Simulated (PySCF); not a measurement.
IPb (SMILES [I][Pb+]), charge +1, singlet, at a GFN2-xTB geometry (such geometries of metal compounds can be far from the true shape) (core potentials on I, Pb).

Input for PySCF:
```python
from pyscf import gto, scf, dft

mol = gto.M(
    atom='''
Pb   -0.000000   -0.000000   -1.039091
I     0.000000    0.000000    1.607650
''',
    basis='def2-tzvp',
    ecp={'I': 'def2-tzvp', 'Pb': 'def2-tzvp'},
    charge=1,
    spin=0,
    verbose=4,
)

mf = dft.RKS(mol)
mf.xc = 'pbe'
mf = mf.density_fit(auxbasis='def2-universal-jkfit')
mf.kernel()
mf.analyze()
```

**Question.** What is the computed HOMO energy (DF-PBE/def2-TZVP in PySCF)?

**Answer.** -12.13 eV

**Question.** Give the nuclear repulsion energy at the level DF-PBE/def2-TZVP.

**Answer.** 109.9645 Eh

**Question.** Predict the total energy from DF-PBE/def2-TZVP.

**Answer.** -490.4059 Eh

**Question.** Predict the HOMO-LUMO gap from DF-PBE/def2-TZVP.

**Answer.** 3.02 eV

**Question.** What number of basis functions does DF-PBE/def2-TZVP give?

**Answer.** 100
